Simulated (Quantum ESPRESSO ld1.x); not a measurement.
Values are calculated unless marked as measured or tabulated.
Es II, 98 electrons, occupied as [Rn] 5f11 7s1. Code: ld1.x of Quantum ESPRESSO 7.5. Model: Dirac Kohn-Sham, relativistic LDA (MacDonald-Vosko exchange, VWN5 correlation), spin-unpolarised, spherical densities, point nucleus; open shells are shared between the two j in proportion to 2j + 1.

Unscreened Slater integrals over Kohn-Sham orbitals (hartree). Large and small components are both included.

| integral | value |
|---|---|
| F0(7s1/2,7s1/2) | 0.25719 |
| F0(7s1/2,5f7/2) | 0.32484 |
| G3(7s1/2,5f7/2) | 0.019608 |
| F0(7s1/2,5f5/2) | 0.32594 |
| G3(7s1/2,5f5/2) | 0.017896 |
| F0(7s1/2,6p3/2) | 0.31313 |
| G1(7s1/2,6p3/2) | 0.041761 |
| F0(5f7/2,5f7/2) | 0.78139 |
| F2(5f7/2,5f7/2) | 0.37929 |
| F4(5f7/2,5f7/2) | 0.24538 |
| F6(5f7/2,5f7/2) | 0.17943 |
| F0(5f7/2,5f5/2) | 0.79597 |
| F2(5f7/2,5f5/2) | 0.38725 |
| F4(5f7/2,5f5/2) | 0.25084 |
| G2(5f7/2,5f5/2) | 0.38661 |
| G4(5f7/2,5f5/2) | 0.25051 |
| G6(5f7/2,5f5/2) | 0.18331 |
| F0(5f7/2,6p3/2) | 0.59914 |
| F2(5f7/2,6p3/2) | 0.25351 |
| G2(5f7/2,6p3/2) | 0.16327 |
| G4(5f7/2,6p3/2) | 0.11953 |
| F0(5f5/2,5f5/2) | 0.81125 |
| F2(5f5/2,5f5/2) | 0.39600 |
| F4(5f5/2,5f5/2) | 0.25692 |
| F0(5f5/2,6p3/2) | 0.60536 |
| F2(5f5/2,6p3/2) | 0.25117 |
| G2(5f5/2,6p3/2) | 0.15542 |
| G4(5f5/2,6p3/2) | 0.11479 |
| F0(6p3/2,6p3/2) | 0.52501 |
| F2(6p3/2,6p3/2) | 0.28505 |

The calculation behind this needed 2.3 s of wall time on one thread (processor not recorded).
